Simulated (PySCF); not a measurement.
Small edits and their spectra

Starting compound: `C[C@@H]1C[C@@]12COC[C@H]2F`, C7H11FO.

1H NMR (500 MHz, computed): δ 5.04 (m, 1H), 4.76 (m, 1H), 4.20 (m, 1H), 4.14 (m, 1H), 3.43 (m, 1H), 1.39 (d, 3H), 0.95 (m, 1H), 0.84 (m, 1H), 0.45 (m, 1H). 13C{1H} NMR (computed): δ 103.8 (CH), 80.7 (CH2), 79.5 (CH2), 34.5 (C), 27.7 (CH2), 19.6 (CH3), 17.6 (CH).

Theory: geometry: GFN2-xTB, GIAO PBE0/pcSseg-1 shieldings, in PySCF 2.14.0 with density-fitted response routines (non-relativistic Hamiltonian, averaged over atoms made equivalent by symmetry, fast rotation or ring inversion, no solvent model, one computed conformer).

Scale: 1H (31.72 ppm), 13C (186.93 ppm) vs TMS (reference shieldings calculated alike). Splittings of carbon signals by F and P are missing where no couplings were computed. Where no couplings were computed, multiplicities follow the n + 1 count of equivalent neighbours, and m marks all less simple cases (inequivalent or close neighbours, rings, F or P nearby). Shifts are as computed. Against solution values, carbons near 30 ppm lie about +3 ppm off and those near 130 ppm about +5 ppm. Of 1309 compounds with measured shifts, 239 miss one by over three times the rms of a fit or turn the order of signals round; such compounds aren't used in these exercises.

Product 1. 1H NMR (500 MHz, computed): δ 4.87 (m, 1H), 4.68 (m, 1H), 4.13 (m, 1H), 4.05 (m, 1H), 3.89 (d, 3H), 3.75 (m, 1H), 1.55 (m, 1H), 0.27 (m, 1H), 0.22 (m, 1H). 13C{1H} NMR (computed): δ 104.4 (CH), 78.6 (CH2), 76.0 (CH2), 33.6 (C), 13.8 (CH2), 12.7 (CH).

Product 2. 1H NMR (500 MHz, computed): δ 5.60 (m, 1H), 4.97 (m, 1H), 4.72 (m, 1H), 4.71 (m, 1H), 1.36 (m, 1H), 1.26 (m, 3H), 1.03 (m, 1H), 0.86 (m, 1H). 13C{1H} NMR (computed): δ 124.6 (CH), 95.7 (CH), 80.1 (CH2), 41.0 (C), 18.6 (CH2), 17.6 (CH3), 17.4 (CH).

Product 3. 1H NMR (500 MHz, computed): δ 4.99 (m, 1H), 4.72 (m, 1H), 4.34 (m, 1H), 3.91 (m, 1H), 3.65 (m, 1H), 3.60 (m, 1H), 3.54 (m, 1H), 1.23 (d, 3H), 0.86 (m, 1H), 0.48 (m, 1H), -0.04 (m, 1H). 13C{1H} NMR (computed): δ 83.8 (CH), 75.7 (CH2), 75.4 (CH2), 21.6 (CH), 15.9 (CH2), 15.6 (CH3), 10.8 (C).

Product 4. 1H NMR (500 MHz, computed): δ 4.86 (m, 1H), 4.69 (m, 1H), 4.23 (m, 1H), 4.05 (m, 1H), 3.66 (m, 1H), 1.16 (m, 1H), 0.82 (m, 1H), 0.80 (m, 1H), 0.42 (m, 1H). 13C{1H} NMR (computed): δ 102.4 (CH), 79.4 (CH2), 79.4 (CH2), 29.9 (C), 20.2 (CH2), 7.1 (CH2).

Task: Each product comes from one edit: SiH2 inserted into a C-C bond (`C[C@@H]1C[C@]12COC[C@@H](F)[SiH2]2`); H on C replaced by F (`C[C@@H]1C[C@]12[C@@H](F)CO[C@@H]2F`); terminal C group replaced by H (`F[C@@H]1COCC12CC2`); C replaced by Si (`F[C@@H]1COC[C@]12C[C@H]2[SiH3]`). Which is which?

Result: 
- Product 1: C replaced by Si, F[C@@H]1COC[C@]12C[C@H]2[SiH3]. δC 33.6, 13.8, 12.7: three-membered-ring carbon. δH 4.68, 4.13, 4.05, 3.75: hydrogen on an sp3 CH2 bonded to O; its carbon carries O, hence the downfield position.
- Product 2: H on C replaced by F, C[C@@H]1C[C@]12[C@@H](F)CO[C@@H]2F. δC 80.1: sp3 CH2 bonded to O; the inductive effect lowers its shielding. δH 1.26: hydrogen on a methyl carbon; far from electronegative atoms and π systems.
- Product 3: SiH2 inserted into a C-C bond, C[C@@H]1C[C@]12COC[C@@H](F)[SiH2]2. δC 21.6, 15.9, 10.8: three-membered-ring carbon; carbons of three-membered rings are unusually shielded. δC 15.6: methyl carbon; aliphatic region, no heteroatom directly attached.
- Product 4: terminal C group replaced by H, F[C@@H]1COCC12CC2. δH 4.86: hydrogen on an sp3 CH bonded to F; its carbon carries F, which withdraws density. δH 4.69, 4.23, 4.05, 3.66: hydrogen on an sp3 CH2 bonded to O; its carbon carries O, which withdraws density.

Run times: 5 timed runs behind this (PBE0/pcSseg-1 NMR shielding; inputs of 17 to 23 atoms) needed 58 s to 3.5 min of wall time each (median 85 s), on one thread of Arm Neoverse N1 or Intel Xeon at 2.5 GHz. The hosts were shared with other jobs, which can slow a run.
